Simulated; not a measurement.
Species: the bohrium ion Bh3+. Configuration: [Rn] 5f14 6d4. Calculated with a radial shooting solver on a logarithmic mesh with Libxc functionals: Dirac Kohn-Sham, LDA (Slater exchange, Perdew-Wang correlation), spin-unpolarised, spherical densities, finite nucleus; open shells are shared between the two j in proportion to 2j + 1; Fermi nuclear charge, rms radius 5.97 fm (estimated from 0.836 A^(1/3) + 0.57 fm). Some entries of the table are withheld. Estimate them.

| orbital | occ. | eigenvalue (eV) | <r> (bohr) | <1/r> (bohr^-1) |
|---|---|---|---|---|
| 1s1/2 | 2 | -169156.4 | 0.01071 | (1) |
| 2s1/2 | 2 | -33639.93 | 0.04397 | 43.75 |
| 2p1/2 | 2 | -32709.50 | 0.03456 | 44.09 |
| 2p3/2 | 4 | -24328.04 | 0.04706 | 27.21 |
| 3s1/2 | 2 | -8909.508 | (2) | 15.52 |
| 3p1/2 | 2 | -8460.364 | 0.1075 | 15.51 |
| 3p3/2 | 4 | -6455.523 | 0.1298 | 11.02 |
| 3d3/2 | 4 | -5747.348 | 0.1109 | 10.92 |
| 3d5/2 | 6 | -5385.134 | 0.1171 | 10.19 |
| 4s1/2 | 2 | -2491.034 | 0.2488 | 6.635 |
| 4p1/2 | 2 | -2275.050 | 0.2447 | 6.549 |
| 4p3/2 | 4 | -1714.402 | 0.2862 | 5.010 |
| 4d3/2 | 4 | -1375.235 | 0.2782 | 4.844 |
| 4d5/2 | 6 | -1280.408 | 0.2895 | 4.582 |
| 4f5/2 | 6 | -833.6235 | 0.2696 | 4.362 |
| 4f7/2 | 8 | -806.2796 | 0.2750 | 4.264 |
| 5s1/2 | 2 | -632.5955 | 0.4970 | 3.053 |
| 5p1/2 | 2 | -538.7254 | (3) | 2.948 |
| 5p3/2 | 4 | -383.7010 | (4) | 2.348 |
| 5d3/2 | 4 | -246.5149 | 0.6343 | 2.137 |
| 5d5/2 | 6 | -224.0712 | 0.6614 | 2.028 |
| 6s1/2 | 2 | -125.7819 | 1.054 | 1.308 |
| 6p1/2 | 2 | -94.6742 | 1.143 | 1.192 |
| 5f5/2 | 6 | -66.8653 | 0.8202 | 1.598 |
| 6p3/2 | 4 | -66.5614 | 1.387 | 0.9382 |
| 5f7/2 | 8 | -62.7592 | 0.8421 | 1.554 |
| 6d3/2 | 1.6 | -32.4838 | 1.845 | 0.6904 |
| 6d5/2 | 2.4 | -30.3265 | 1.947 | 0.6499 |

Answer. 
(1) 1s1/2 <1/r> (bohr^-1): 166.0
(2) 3s1/2 <r> (bohr): 0.1158
(3) 5p1/2 <r> (bohr): 0.5075
(4) 5p3/2 <r> (bohr): 0.5919

Timing: the calculation behind this needed 0.27 s (wall time) on one thread (processor not recorded).
